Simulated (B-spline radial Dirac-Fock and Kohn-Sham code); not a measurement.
# Compton profile of Mt⁴⁰⁺

System: the Mt⁴⁰⁺ ion in the configuration [Xe] 4f14 5d1 (predicted ground configuration).

The computed values come from a radial finite-basis atomic code: the impulse approximation on Dirac-Fock densities. pz is in atomic units of momentum; subshell profiles are per electron, for a selection of subshells; open shells are spread over both j values by their weights.

| pz | J total | J 3s1/2 | J 3d5/2 | J 4s1/2 | J 5d5/2 |
| --- | --- | --- | --- | --- | --- |
| 0 | 3.020 | 0.0447 | 0.0204 | 0.0846 | 0.0838 |
| 0.4 | 3.012 | 0.0446 | 0.0204 | 0.0841 | 0.0838 |
| 0.5 | 3.008 | 0.0446 | 0.0204 | 0.0838 | 0.0838 |
| 0.6 | 3.003 | 0.0445 | 0.0204 | 0.0834 | 0.0838 |
| 0.8 | 2.990 | 0.0444 | 0.0204 | 0.0825 | 0.0838 |
| 1 | 2.972 | 0.0442 | 0.0204 | 0.0813 | 0.0838 |
| 1.2 | 2.951 | 0.0441 | 0.0204 | 0.0799 | 0.0838 |
| 1.4 | 2.925 | 0.0438 | 0.0204 | 0.0783 | 0.0837 |
| 1.6 | 2.895 | 0.0436 | 0.0204 | 0.0764 | 0.0836 |
| 1.8 | 2.861 | 0.0433 | 0.0204 | 0.0744 | 0.0834 |
| 2 | 2.822 | 0.0430 | 0.0204 | 0.0722 | 0.0830 |
| 2.5 | 2.710 | 0.0420 | 0.0204 | 0.0661 | 0.0812 |
| 3 | 2.579 | 0.0409 | 0.0204 | 0.0593 | 0.0776 |
| 4 | 2.302 | 0.0382 | 0.0204 | 0.0453 | 0.0638 |
| 5 | 2.055 | 0.0350 | 0.0204 | 0.0326 | 0.0439 |
| 7 | 1.700 | 0.0278 | 0.0203 | 0.0158 | 0.0137 |
| 10 | 1.239 | 0.0174 | 0.0198 | 0.00963 | 0.00738 |
| 15 | 0.6729 | 0.00655 | 0.0171 | 0.00758 | 0.00287 |
| 20 | 0.4016 | 0.00356 | 0.0127 | 0.00275 | 0.000731 |
| 30 | 0.1690 | 0.00310 | 0.00495 | 0.000951 | 0.000540 |
| 40 | 0.08490 | 0.00167 | 0.00159 | 0.000659 | 0.000224 |
| 60 | 0.02930 | 0.000215 | 0.000167 | 8.45e-05 | 2.50e-05 |
| 100 | 0.007620 | 9.49e-05 | 4.34e-06 | 2.72e-05 | < 1e-6 |

J(0) = 3.020. The 5p3/2 subshell gives the largest part, 14 %.

Mean momentum ⟨p⟩ by subshell (a.u.): 1s1/2 163, 2s1/2 57.5, 2p1/2 73.4, 2p3/2 50.7, 3s1/2 27.2, 3p1/2 32.2, 3p3/2 25.5, 3d3/2 30.6, 3d5/2 29.0, 4s1/2 14.8, 4p1/2 16.7, 4p3/2 14.1, 4d3/2 15.9, 4d5/2 15.3, 4f5/2 17.1, 4f7/2 16.8, 5s1/2 8.70, 5p1/2 9.49, 5p3/2 8.42, 5d3/2 9.17, 5d5/2 8.92.
